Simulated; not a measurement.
An input meant for ReO3Br (ReBrO₃) (charge 0, singlet; atoms displaced at random, 0.08 Å in each coordinate).

```yaml
crystal:
  periodic: [false, false, false]
  atoms:
    - {symbol: Re, position_ang: [-0.007351, 0.147875, 0.023284]}
    - {symbol: O, position_ang: [0.016988, 0.212522, 1.646956]}
    - {symbol: O, position_ang: [1.485274, 0.156883, -0.529334]}
    - {symbol: O, position_ang: [-0.836750, 1.506511, -0.659755]}
    - {symbol: Br, position_ang: [-0.971438, -1.787635, -0.690234]}
basis:
  gaussian: {orbitals: def2-mTZVP}
hamiltonian: {xc: {name: wB97M-V}, dispersion: rvv10}
output: {forces: true}
```

```sh
$ dft run in.yaml --threads 4 --pin off --events-out ev --progress --plain --max-ram 3916MiB
```

Output, abridged:

```
Error: invalid value for `hamiltonian.dispersion`: this functional's text states its nonlocal part
```

In this input the functional holds a nonlocal dispersion part already, so the dispersion key must go. The input was rejected before any iteration.

Time and hardware: the run behind this (5 atoms in its input) lasted 0.05 s of wall time on 4 threads of Arm Neoverse V2. The host was shared, so the time is rough. The program was a development build.
